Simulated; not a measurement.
The numbers below are computed, except where a source is named.
Correlation energies from several functionals, in hartree. Species: Yb [Xe] 4f14 6s2; Lr3+ [Rn] 5f14. Level of theory: non-relativistic Kohn-Sham, r2SCAN, spin-polarised, spherical densities, point nucleus; meta-GGA in the generalised Kohn-Sham scheme (a radial shooting solver on a logarithmic mesh with Libxc functionals). Every spin shell is full or empty, so the densities are truly spherical. Functionals are evaluated on that one density, not self-consistently.

| functional | Yb | Lr3+ |
|---|---|---|
| PW92 | -7.1103 | -10.981 |
| Wigner | -3.7649 | -5.4645 |
| Chachiyo | -7.0283 | -10.872 |
| PW91 | -4.4375 | -7.0831 |
| AM05 | -6.6773 | -10.409 |
| OP (B88) | -3.6472 | -5.5639 |
| revTPSS | -4.1703 | -6.6632 |
| SCAN | -4.1957 | -6.6754 |
| B95 | -5.1158 | -8.2990 |
| Tao-Mo | -4.0306 | -6.5065 |

Timing: of two timed runs behind this, the shorter took 0.45 s of wall time and the longer 0.49 s, on one thread (processor not recorded).
